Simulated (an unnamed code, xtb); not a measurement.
One start relaxed at several levels (xtb for GFN2-xTB, else the unnamed code in def2-TZVP; correlated levels with the program's default frozen cores; the unnamed code runs restricted): GeH5Si2 (charge +1), drawn as [SiH2]=[Ge+][SiH3].

```xyz
8

Ge     0.1315     0.2208    -0.3456
Si     0.1464    -1.5093     1.2556
Si    -0.1736     1.9097    -1.5486
H     -0.4543    -2.7187     0.6634
H      1.5713    -1.7028     1.5704
H     -0.5676    -1.0751     2.4680
H      0.6784     2.0591    -2.7443
H     -1.3321     2.8162    -1.3189
```
Charge +1, spin multiplicity 1.

MP2 started from a stationary point reached with PBE0/def2-TZVP. Bonds are judged by distance (1.2 times the sum of covalent radii, 1.32 for bridging hydrogen, 1.5 where pieces are held stiffly; atoms across a flat four-ring of two O, N, S or halogen bridges, and doubly bridged s-block atoms, are not joined).

| level | first stationary point | lowering from it (kcal/mol) | final structure | point group | Ge–Si bonds (Å) | Si–Si bonds (Å) | Si–H bonds (Å) | lowest mode (cm⁻¹) | rough cost (core-s, shared machine) |
|---|---|---|---|---|---|---|---|---|---|
| GFN2-xTB | minimum | 0.0 | same bonds | Cs | 2.401 to 2.499 | - | 1.467 to 1.474 | 54 | - |
| PBE | minimum | 0.0 | formed Si–Si, Si–H (bonds: 2 Ge–Si, 6 H–Si, 1 Si–Si) | C2v | 2.498 | 2.526 | 1.490 to 1.695 | 186 | 200 |
| PBE0 | minimum | 0.0 | formed Si–Si, Si–H (bonds: 2 Ge–Si, 6 H–Si, 1 Si–Si) | C2v | 2.481 | 2.520 | 1.479 to 1.682 | 206 | 400 |
| MP2 | minimum | 0.0 | formed Si–Si, Si–H (bonds: 2 Ge–Si, 6 H–Si, 1 Si–Si) | C2v | ? | ? | ? | ? | 600 (from a pre-relaxed start) |

Estimate the withheld MP2 entries.


- MP2, Ge–Si bonds (Å): 2.474
- MP2, Si–Si bonds (Å): 2.522
- MP2, Si–H bonds (Å): 1.470 to 1.673
- MP2, lowest mode (cm⁻¹): 208

GFN2-xTB: Another start of this set ends 2.61 kcal/mol lower at this level (bonds 1 Ge–H, 2 Ge–Si, 4 H–Si; Cs).
